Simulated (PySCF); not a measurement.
Species: C3HF5NO (doublet state).
Geometry (GFN2-xTB, Å), atoms numbered from 1 in this order:
```xyz
11
C3HF5NO angstrom
N      1.9907   -0.5247   -0.4110
C      1.1273    0.2635    0.1281
O      1.4151    0.8769    1.1559
C     -0.2513    0.3632   -0.5593
F     -0.5794    1.6476   -0.7942
F     -0.2281   -0.2676   -1.7457
C     -1.3479   -0.2819    0.3379
F     -1.4924    0.3965    1.4703
F     -1.0082   -1.5333    0.6501
F     -2.5236   -0.3181   -0.2759
H      2.9032   -0.6193    0.0178
```

The hyperfine couplings belong to this conformer and change with its torsions.

Identity: `[NH]C(=O)C(F)(F)C(F)(F)F` [radical].

Theory: PySCF, UKS B3LYP, pcH-1 on C F H N O, non-relativistic, mean-field spin-orbit, GIAO. Isolated species at its GFN2-xTB geometry (one conformer only). The geometry wasn't refined by DFT: couplings that depend on bond lengths, twists or pyramidal angles can differ widely from those at the functional's own minimum. No stability test was run, so a lower SCF solution isn't excluded.

Principal values of hyperfine tensors in MHz (contact and dipolar terms together), for some of the nuclei:

```tsv
atom	isotope	A1	A2	A3
F6	19F	9.19	10.03	109.25
N1	14N	7.40	9.60	88.73
C2	13C	-46.84	-31.67	-16.08
O3	17O	-190.09	51.97	55.10
F8	19F	-0.31	0.78	13.09
F10	19F	-4.33	-2.07	-0.90
F5	19F	-7.16	-3.49	3.49
C7	13C	-1.97	-1.54	-0.53
```

**Question.** Give the isotropic coupling of each nucleus in MHz and in mT (g = 2.0109), and the anisotropic part.

**Answer.** a_iso is a third of the trace, T = A − a_iso, and a(mT) = a(MHz)/(g × 13.996).

| atom | a_iso (MHz) | a_iso (mT) | T1 | T2 | T3 |
| --- | --- | --- | --- | --- | --- |
| F6 | 42.82 | 1.522 | -33.63 | -32.79 | 66.42 |
| N1 | 35.24 | 1.252 | -27.85 | -25.64 | 53.49 |
| C2 | -31.53 | -1.120 | -15.31 | -0.14 | 15.45 |
| O3 | -27.67 | -0.983 | -162.41 | 79.64 | 82.77 |
| F8 | 4.52 | 0.161 | -4.83 | -3.74 | 8.57 |
| F10 | -2.44 | -0.087 | -1.90 | 0.37 | 1.53 |
| F5 | -2.39 | -0.085 | -4.78 | -1.10 | 5.88 |
| C7 | -1.35 | -0.048 | -0.63 | -0.19 | 0.82 |

**Question.** What spin density at the nucleus of O3 lies behind its contact coupling (g_N = -0.75752)?

**Answer.** a_FC = 800.24 MHz bohr³ × g_N × ρ(0)/(2S). With a_FC = -27.67 MHz and 2S = 1, ρ(0) = 0.04565 bohr⁻³. The nuclear moment is negative, so coupling and spin density have opposite signs.

**Question.** H11 (1H, g_N = 5.58569) isn't in the table. Its spin density at the nucleus is 0.005787 bohr⁻³. What is its contact coupling?

**Answer.** By the same relation, a_FC = 25.9 MHz. Its full tensor has the principal values -5.31, 13.35, 69.56 MHz.

**Question.** Which nucleus of the table has the largest anisotropic coupling, and what is its form?

**Answer.** O3: -162.4, 79.6, 82.8 MHz, axial, in the ratio +1:+1:−2, the form that spin in one p orbital centred on that nucleus gives (the nuclear moment is negative).

**Question.** In a single crystal, with the field along each principal axis of the tensor of N1 in turn, what first-order splitting does this nucleus give (isotropic g, quadrupole terms neglected)?

**Answer.** 3 lines (I = 1), spaced by |A_i|/(g × 13.996): 0.26, 0.34, 3.15 mT along the axes of A1, A2 and A3.

Hardware: one thread, Arm Neoverse V2 (aarch64), shared host with 96 logical CPUs at a one-minute load of 87. Cost: 2.0 min of wall time (with the writing of density and orbital grids), 0.96 GiB resident at most.
